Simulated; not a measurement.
Consider the ligand exchange at the Si–C bond: `[SiH3]C[AsH][SiH3]` + `CB(O)S` → `CB(S)O[SiH3]` + `C[AsH][SiH3]`.

Gas-phase electronic energies from the program, PBE0-D4/def2-TZVP geometries. CCSD(T)/CBS adds triple-zeta CCSD(T) − MP2 to the extrapolated MP2 energy (def2 sets, frozen cores). DFT in def2-TZVPP. For As outer-core shells are correlated without core-valence functions, which leaves a few kJ/mol of doubt a bond. Scalar relativity is left out up to krypton. One conformer a species, not always the lowest.

```csv
level,ΔE (kJ/mol)
ωB97M-V,-83.2
r2SCAN,-83.7
MP2/def2-QZVPP,-84.4
HF/CBS(def2),-107.9
```

Q: What does CCSD(T)/CBS give? (An estimate is asked.)

A: Computed: -84.0 kJ/mol. The listed levels differ from it by 0.8, 0.3, -0.4, -23.9 kJ/mol.

Largest T1 diagnostic among the species: 0.012.

From PBE to PBE0 (25 % exact exchange), in def2-TZVPP and without D4, ΔE moves by −4.0 kJ/mol. In def2-TZVPP, CCSD(T) changes the Hartree–Fock value by +22.1 kJ/mol (the triples alone add +2.9 kJ/mol) and MP2 changes it by +22.2 kJ/mol.

CCSD(T)/CBS has its own doubt, a few kJ/mol and more with outer-core shells, so smaller differences from it don't rank the levels.

Wall-clock times of runs on species here (9 to 13 atoms): PBE0-D4/def2-TZVPP single point (4 runs), 1.9 to 6 s each; CCSD(T)/def2-TZVPP single point (4 runs), 28 s to 6.6 min each. They ran on 2 to 4 threads of Arm Neoverse V1 or Arm Neoverse V2 (where recorded). Some hosts were shared, so the times are rough. The program was a development build.
